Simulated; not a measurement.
Consider the ligand exchange at a Zn–C bond: `[CH3][Zn][CH]=N` + H₂Te → `[CH3][Zn][TeH]` + `C=N`.

Isolated molecules relaxed with PBE0-D4/def2-TZVP; ΔE leaves out vibrations. CCSD(T)/CBS adds triple-zeta CCSD(T) − MP2 to the extrapolated MP2 energy (def2 sets, frozen cores). This one scheme is used for every species. DFT in def2-TZVPP. B3LYP here is the variant with VWN-RPA as its local correlation; programs differ in this. def2 core potentials past Kr. For Te outer-core shells are correlated without core-valence functions, which leaves a few kJ/mol of doubt a bond. Scalar relativity is left out up to krypton. Each species was taken in one conformer, which may not be the lowest.

`[CH3][Zn][CH]=N`:

```xyz
9

C    -0.396   -0.956   -1.715
Zn    0.220   -0.104   -0.085
C     0.781    0.782    1.581
N     0.047    1.449    2.382
H     0.045   -0.480   -2.594
H    -1.483   -0.890   -1.807
H    -0.121   -2.013   -1.730
H     1.832    0.723    1.899
H    -0.924    1.490    2.067
```

H₂Te:

Cartesian coordinates in Å:
```
Te 0.002 0.635 0.448
H 0.714 -0.857 0.537
H -0.715 0.222 -0.986
```

`[CH3][Zn][TeH]`:

```xyz
7

C     0.814    0.850    0.752
Zn   -0.362   -0.071   -0.492
Te   -1.871   -1.248   -2.089
H     0.285    1.668    1.246
H     1.170    0.157    1.517
H     1.680    1.260    0.228
H    -1.716   -2.616   -1.161
```

`C=N`:

```xyz
5

C     0.373    0.068    0.093
N    -0.587   -0.694   -0.202
H     0.304    1.158    0.179
H     1.355   -0.371    0.281
H    -1.444   -0.161   -0.352
```

CCSD(T)/CBS gives -157.2 kJ/mol.

**Question.** Another level gave -152.4 kJ/mol. Which?
A. HF/def2-TZVPP
B. B3LYP-D4/def2-TZVPP
C. PBE/def2-TZVPP
D. MP2/def2-TZVPP

**Answer.** D. MP2/def2-TZVPP -152.4, B3LYP-D4 -148.2, PBE -141.5, HF/def2-TZVPP -175.5 kJ/mol.

Largest T1 diagnostic among the species: 0.015.

In def2-TZVPP, CCSD(T) changes the Hartree–Fock value by +30.0 kJ/mol (the triples alone add +3.5 kJ/mol) and MP2 changes it by +23.1 kJ/mol. From PBE to PBE0 (25 % exact exchange), in def2-TZVPP and without D4, ΔE moves by −11.5 kJ/mol.

CCSD(T)/CBS has its own doubt, a few kJ/mol and more with outer-core shells, so smaller differences from it don't rank the levels.

Wall times of runs on species here (3 to 9 atoms): PBE0-D4/def2-TZVPP single point (4 runs), 0.25 to 2.1 s each on 2 to 4 threads; CCSD(T)/def2-TZVPP single point (2 runs), 0.75 to 2.5 s each on 2 threads; B3LYP-D4/def2-TZVPP single point (4 runs), 0.35 to 3.3 s each on 2 to 4 threads; PBE0-D4/def2-TZVP relaxation (4 runs), 1.4 to 21 s each on 2 to 4 threads; PBE0-D4/def2-TZVP vibrational analysis (3 runs), 1.5 to 60 s each on 2 to 4 threads. The processor was Arm Neoverse V2 (where recorded). Some hosts were shared with other jobs. The program was a development build.
